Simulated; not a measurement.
Isolated molecules relaxed with PBE0-D4/def2-TZVP; ΔE leaves out vibrations. CCSD(T)/CBS adds triple-zeta CCSD(T) − MP2 to the extrapolated MP2 energy (def2 sets, frozen cores). Functionals use def2-TZVPP. def2 core potentials past Kr. For In outer-core shells are correlated without core-valence functions, which leaves a few kJ/mol of doubt a bond. Scalar relativity is left out up to krypton. One conformer a species, not always the lowest.

Reaction (redistribution): `[NH2][InH][NH2]` + `C[O][Zn][OH]` → `[NH2][InH][OH]` + `C[O][Zn][NH2]`

```json
{"level": "B97M-V", "ΔE (kJ/mol)": "-6.1"}
{"level": "r2SCANh-D4", "ΔE (kJ/mol)": "-5.8"}
{"level": "revPBE", "ΔE (kJ/mol)": "-8.2"}
{"level": "r2SCAN0", "ΔE (kJ/mol)": "-4.4"}
{"level": "CAM-B3LYP", "ΔE (kJ/mol)": "-4.3"}
{"level": "CCSD/def2-SVP", "ΔE (kJ/mol)": "0.3"}
{"level": "CCSD/def2-TZVPP", "ΔE (kJ/mol)": "-0.6"}
{"level": "MP2/def2-QZVPP", "ΔE (kJ/mol)": "-2.1"}
```

Q: What does CCSD(T)/CBS give? (An estimate is asked.)

A: The calculation gave: -1.8 kJ/mol. The listed levels differ from it by -4.3, -4.0, -6.4, -2.6, -2.5, 2.1, 1.2, -0.3 kJ/mol.

Largest T1 diagnostic among the species: 0.017.

In def2-TZVPP, CCSD(T) changes the Hartree–Fock value by −4.5 kJ/mol (the triples alone add −1.3 kJ/mol) and MP2 changes it by −5.4 kJ/mol. From BLYP to BHLYP (50 % exact exchange), in def2-TZVPP and without D4, ΔE moves by +5.6 kJ/mol. Leaving LDA and LC-ωPBE aside and taking each functional with its dispersion term where it has one, the values, not all of them listed here, spread over 6.2 kJ/mol, from revPBE-D4 to BHLYP-D4.

CCSD(T)/CBS has its own doubt, a few kJ/mol and more with outer-core shells, so smaller differences from it don't rank the levels.

Wall times of runs on species here (7 to 9 atoms): revPBE-D4/def2-TZVPP single point (4 runs), 0.65 to 1.4 s each; PBE-D4/def2-TZVPP single point (4 runs), 0.8 to 1.8 s each; r2SCANh-D4/def2-TZVPP single point (4 runs), 1.3 to 3.6 s each; B97M-V/def2-TZVPP single point (4 runs), 2.2 to 7.5 s each; PBE0-D4/def2-TZVP relaxation (4 runs), 12 to 20 s each; PBE0-D4/def2-TZVP vibrational analysis (4 runs), 45 to 81 s each. They ran on 2 to 4 threads of various AMD EPYC and Arm Neoverse processors (where recorded). Some hosts were shared, and the program was a development build.
